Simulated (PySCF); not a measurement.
**Substituent effects on chemical shifts**

Parent skeleton `[CH2:1]1[CH2:2][SiH2:3][CH2:4][CH2:5][O:6]1`; one hydrogen on atom 2 is replaced by X. Hydrogens on one atom are averaged.

Gas phase, equivalent nuclei averaged, one conformer, no relativistic terms. GIAO PBE0/pcSseg-1 shieldings; geometry from GFN2-xTB; PySCF 2.14.0 with density-fitted response routines.

Scale: TMS for 13C (σref 186.93) and 29Si (σref 349.16) and 1H (σref 31.72); 17O (σref 336.08) against H2O (reference shieldings calculated alike).

Parent (X = H): C1 71.8, C2 11.0, Si3 -54.2, C4 11.0, C5 71.8, O6 54.7, H(C1) 4.00, H(C2) 0.81, H(Si3) 4.21 ppm. Effects are Δδ = δ(X) − δ(H), positive for deshielding.

Q: Order these by the shift of H(C2), most shielded first.
A. X = COCH3
B. X = OSiH3
C. X = CH2SiH3
D. X = CHO

A: C (+0.23 ppm), D (+1.07 ppm), A (+1.86 ppm), B (+2.66 ppm).

Q: Order these by the shift of Si3, most shielded first.
A. X = OSiH3
B. X = CH2SiH3
C. X = COCH3
D. X = CH=NMe

A: D (+1.0 ppm), A (+3.6 ppm), B (+9.0 ppm), C (+13.0 ppm).

Q: Order these by the shift of C2, most shielded first.
A. X = COCH3
B. X = OSiH3
C. X = CHO
D. X = CH2SiH3
E. X = CH=NMe

A: D (+10.9 ppm), E (+25.3 ppm), C (+31.0 ppm), A (+33.2 ppm), B (+52.0 ppm).

Unscaled 17O shifts of doubly bonded oxygen tend to come out too high, by tens of ppm or more. Experimental scales use liquid or dissolved standards, which lie at an offset from isolated H2O (liquid H2O: subtract about 36 ppm).

Timing: 6 timed runs behind this (PBE0/pcSseg-1 NMR shielding; inputs of 16 to 22 atoms) took 17 s to 2.9 min of wall time each (median 2 min), on one thread of Intel Xeon at 2.5 GHz (where recorded). Some hosts were shared with other jobs, which can slow a run.
